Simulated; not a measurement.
# Ligand exchange: C3H8BF + CH3FO → C3H9BO + CH2F2

Gas-phase species: C3H8BF `CCB(C)F`, singlet; CH3FO `OCF`, singlet; C3H9BO `CCB(C)O`, singlet; CH2F2 (difluoromethane) `FCF`, singlet. The partners trade F for OH: B–F and C–OH bonds give way to B–OH and C–F.

Shapes, held fixed at every level: PBE0-D4/def2-TZVP. Flexible molecules stand in one conformer, not always the lowest. Programs: an electronic-structure code. The zero-point and thermal change to 298 K, harmonic and unscaled (PBE0-D4/def2-TZVP), is +0.7 kJ/mol.

| level | kind | ΔH(298 K) (kJ/mol) | less CCSD(T)/CBS estimate |
| --- | --- | --- | --- |
| HF/def2-SVP | Hartree–Fock | +20.7 | +4.6 |
| SPW92/def2-TZVPP | LDA | +12.7 | -3.4 |
| B3LYP-D4/def2-TZVPP | global hybrid | +16.6 | +0.5 |
| BHLYP-D4/def2-TZVPP | global hybrid | +18.0 | +1.9 |
| r2SCAN0-D4/def2-TZVPP | global hybrid | +16.7 | +0.6 |
| wB97M-V/def2-TZVPP | range-separated hybrid | +16.3 | +0.2 |
| B2PLYP/def2-TZVPP | double hybrid | +17.6 | +1.5 |
| CCSD(T)/CBS estimate | coupled cluster or CI | +16.1 | 0.0 |

The highest level, CCSD(T)/CBS estimate, gives ΔH(298 K) = +16.1 kJ/mol; the levels span +12.7 to +20.7. The column of differences is taken from that level and isn't an error. No measured value is set beside it here. The CBS estimate extrapolates MP2 from def2-TZVPP and def2-QZVPP and adds CCSD(T) − MP2 in the triple-zeta set, cores frozen.

Run times: 40 timed runs behind this (inputs of 5 to 14 atoms) needed 0.25 s to 4.1 min of wall time each (median 3.2 s), on 2 to 4 threads of Arm Neoverse V2 or Intel Xeon at 2.6 GHz (where recorded). Some hosts were shared, so the times are rough. The program was a development build.
